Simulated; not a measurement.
Am4+, 91 electrons, occupied as [Rn] 5f5 (the NIST ground configuration). Method: Dirac Kohn-Sham, BLYP, spin-unpolarised, spherical densities, finite nucleus; open shells are shared between the two j in proportion to 2j + 1; Fermi nuclear charge, rms radius 5.9048 fm; computed with a radial shooting solver on a logarithmic mesh with Libxc functionals.

Normalised radial functions P(r) = r R(r) (large component), r in bohr:

| r | 5f5/2 | 5f7/2 | 6d3/2 |
|---|---|---|---|
| 0.002061 | 0.0000 | 0.0000 | 0.0001 |
| 0.0024 | 0.0000 | 0.0000 | 0.0002 |
| 0.002794 | 0.0000 | 0.0000 | 0.0003 |
| 0.003253 | 0.0000 | 0.0000 | 0.0004 |
| 0.003786 | 0.0000 | 0.0000 | 0.0006 |
| 0.004408 | 0.0000 | 0.0000 | 0.0008 |
| 0.005132 | 0.0000 | 0.0000 | 0.0012 |
| 0.005974 | 0.0000 | 0.0000 | 0.0017 |
| 0.006955 | 0.0001 | 0.0000 | 0.0024 |
| 0.008096 | 0.0001 | 0.0001 | 0.0034 |
| 0.00935 | 0.0002 | 0.0001 | 0.0047 |
| 0.01089 | 0.0003 | 0.0002 | 0.0067 |
| 0.01267 | 0.0004 | 0.0003 | 0.0095 |
| 0.01475 | 0.0007 | 0.0006 | 0.0134 |
| 0.01717 | 0.0012 | 0.0010 | 0.0188 |
| 0.01999 | 0.0021 | 0.0017 | 0.0260 |
| 0.02328 | 0.0035 | 0.0029 | 0.0357 |
| 0.0271 | 0.0057 | 0.0048 | 0.0482 |
| 0.03155 | 0.0093 | 0.0080 | 0.0639 |
| 0.03672 | 0.0149 | 0.0131 | 0.0830 |
| 0.04275 | 0.0236 | 0.0210 | 0.1049 |
| 0.04977 | 0.0367 | 0.0332 | 0.1285 |
| 0.05794 | 0.0560 | 0.0512 | 0.1511 |
| 0.06692 | 0.0819 | 0.0755 | 0.1681 |
| 0.0779 | 0.1191 | 0.1108 | 0.1764 |
| 0.09069 | 0.1681 | 0.1577 | 0.1687 |
| 0.1056 | 0.2291 | 0.2167 | 0.1394 |
| 0.1229 | 0.3002 | 0.2861 | 0.0853 |
| 0.1431 | 0.3756 | 0.3607 | 0.0083 |
| 0.1666 | 0.4454 | 0.4311 | -0.0825 |
| 0.1939 | 0.4953 | 0.4835 | -0.1698 |
| 0.2258 | 0.5084 | 0.5013 | -0.2309 |
| 0.2628 | 0.4682 | 0.4679 | -0.2429 |
| 0.306 | 0.3634 | 0.3713 | -0.1911 |
| 0.3562 | 0.1924 | 0.2090 | -0.0771 |
| 0.4146 | -0.0341 | -0.0096 | 0.0778 |
| 0.4789 | -0.2786 | -0.2488 | 0.2274 |
| 0.5575 | -0.5369 | -0.5049 | 0.3439 |
| 0.649 | -0.7599 | -0.7298 | 0.3780 |
| 0.7555 | -0.9164 | -0.8919 | 0.3086 |
| 0.8796 | -0.9893 | -0.9730 | 0.1425 |
| 1.024 | -0.9787 | -0.9719 | -0.0882 |
| 1.192 | -0.8989 | -0.9013 | -0.3370 |
| 1.388 | -0.7719 | -0.7816 | -0.5566 |
| 1.616 | -0.6209 | -0.6355 | -0.7093 |
| 1.881 | -0.4671 | -0.4837 | -0.7738 |
| 2.189 | -0.3269 | -0.3429 | -0.7483 |
| 2.549 | -0.2111 | -0.2247 | -0.6494 |
| 2.944 | -0.1282 | -0.1386 | -0.5141 |
| 3.427 | -0.0682 | -0.0751 | -0.3584 |
| 3.99 | -0.0316 | -0.0356 | -0.2171 |
| 4.644 | -0.0124 | -0.0143 | -0.1119 |
| 5.407 | -0.0041 | -0.0048 | -0.0483 |
| 6.294 | -0.0011 | -0.0013 | -0.0171 |
| 7.328 | -0.0002 | -0.0003 | -0.0048 |

5f5/2: eigenvalue -44.892 eV, 1 radial node at r = 0.406 bohr, <r> = 1.18 bohr, 90 % of the charge inside 1.84 bohr. 5f7/2: eigenvalue -43.510 eV, 1 radial node at r = 0.412 bohr, <r> = 1.20 bohr, 90 % of the charge inside 1.89 bohr. 6d3/2 (empty): eigenvalue -34.564 eV, 3 radial nodes at r = 0.145, 0.385, 0.969 bohr, <r> = 2.22 bohr, 90 % of the charge inside 3.22 bohr.

The calculation behind this needed 0.15 s on one thread (processor not recorded).
